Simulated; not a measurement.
Neutral moscovium, [Rn] 5f14 6d10 7s2 7p3. Method: non-relativistic Kohn-Sham, PBE, spin-polarised, spherical densities, point nucleus; computed with a radial shooting solver on a logarithmic mesh with Libxc functionals. Every spin shell is full or empty, so the densities are truly spherical. Functionals are evaluated on that one density, not self-consistently. Rank these exchange functionals by their error against the exact value of the orbitals, and give that value: LDA, B88, PBE, PW86, OPTX, AM05, B86b, TPSS, revTPSS.

Answer. Exact: -620.459 hartree. From best to worst, with 100 (|E| - |E exact|)/|E exact| (equal figures are ties): B88 +0.01, B86b -0.07, PBE -0.36, TPSS -0.54, PW86 -0.54, revTPSS -0.90, OPTX +2.26, AM05 -3.12, LDA -3.26.

The calculation behind this took 0.55 s (wall time) on one thread (processor not recorded).
